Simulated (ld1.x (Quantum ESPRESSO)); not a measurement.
Values are calculated unless marked as measured or tabulated.
## Hardness and transferability of assorted potentials

Generated with ld1.x 7.5 (TM, RRKJ, ultrasoft, PAW), atompaw 4.2 or ONCVPSP 4.0.1. The cutoff is in Ry: for ld1.x and atompaw files where the sum of valence levels is converged to 10 mRy in a Bessel basis, for ONCV files where the hardest occupied wave has 1 mHa per electron of residual kinetic energy. The error is the largest all-electron minus pseudo excitation energy over each file’s own four to seven test configurations (ionisations up to +4, promotions, holes and added fractions of an electron), all of which were solved. The labels leave out finer settings (local radius, basis sizes, second energies), which also bear on the numbers. Spin-polarised tests are not counted. The rows are a selection from randomly drawn settings: files with unsolved tests, undetermined cutoffs or missed reference levels are left out.

A true bound ghost makes a file unfit for plane-wave use even where its test errors are small: the radial tests pick states by their node count and pass the ghost by.

| element | potential | cutoff (Ry) | largest error (meV) | bound ghosts |
| --- | --- | --- | --- | --- |
| Al | PAW, LDA (PZ), scalar-relativistic, rc 2.20/1.85/2.05 (spd), local smoothed, core correction yes, reference 3s2 3p1 | 6 | -25 | none |
| K | TM semilocal, PBEsol, scalar-relativistic, rc 3.10/1.95/2.40/4.72 (spdf), local p, core correction yes, reference 3p6 4s1 4p0 | 25 | -108 | none |
| V | TM semilocal, PBEsol, scalar-relativistic, rc 2.50/3.30/1.75 (spd), local p, core correction no, reference 3d3 4s1.75 4p0.25 | 70 | -85 | none |
| Rh | TM, PBE, scalar-relativistic, rc 2.20/1.15/1.45/1.90 (spdf), local s, core correction yes, reference 4p6 4d6 5s0 5p0 | 120 | -821 | none |

(1) Fill in the row for Fr: PAW, LDA (PZ), scalar-relativistic, rc 2.85/3.20/4.35 (spd), local smoothed, core correction yes, reference 6s2 6p6 6d0 7s1 7p0.

(2) Fill in the row for Cl: ultrasoft, BP86, scalar-relativistic, rc 1.35/1.30/1.30 (spd), local smoothed, core correction no, reference 3s2 3p5.

(3) Fill in the row for Rn: TM, PBE, fully relativistic, rc 1.25/1.55/1.50 (spd), local smoothed, core correction no, reference 6s2 6p6.

Answers

(1) cutoff 8 Ry, largest error -36 meV, bound ghosts: none.

(2) cutoff 21 Ry, largest error +124 meV, bound ghosts: none.

(3) cutoff 160 Ry, largest error -91 meV, bound ghosts: s, p1/2, p3/2, d3/2, d5/2.

Cost: 7 timed runs behind this took 0.64 to 3.1 s of wall time each (median 1.7 s), on one thread (processor not recorded).
